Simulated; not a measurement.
Reactions of CH₃FOZn, SMILES `O[CH2][Zn][F]`.

Isolated molecules relaxed with PBE0-D4/def2-TZVP; ΔE leaves out vibrations. CBS: MP2 limit from def2 TZ/QZ plus the TZ coupled-cluster correction, frozen cores. This one scheme is used for every species. For Br outer-core shells are correlated without core-valence functions, which leaves a few kJ/mol of doubt a bond. Scalar relativity is left out up to krypton. One conformer a species, not always the lowest.

(1) Order these by ΔE at CCSD(T)/CBS, lowest first. (Estimate.)
A. `O[CH2][Zn][F]` + H₂S → `[F][Zn][CH2]S` + H₂O
B. `O[CH2][Zn][F]` + `O[SiH3]` → `[F][Zn][O][SiH3]` + CH₃OH
C. `O[CH2][Zn][F]` + HBr → `[F][Zn][Br]` + CH₃OH
D. `O[CH2][Zn][F]` + `O[SiH2]S` → `OCO[SiH2]S` + `[F][ZnH]`
E. `O[CH2][Zn][F]` + `C1CO1` → `[F][Zn][CH]1CO1` + CH₃OH

Largest T1 diagnostic: 0.018, for `[F][ZnH]`.

Results:

(1) C (-175.4 kJ/mol), B (-84.4 kJ/mol), A (-65.8 kJ/mol), E (-10.6 kJ/mol), D (+6.4 kJ/mol).

Wall times of runs on species here: PBE0-D4/def2-TZVP vibrational analysis (13 runs), 0.8 s to 1.9 min each. They ran on 2 to 4 threads of various AMD EPYC and Arm Neoverse processors (where recorded). Some shared hosts; development build.
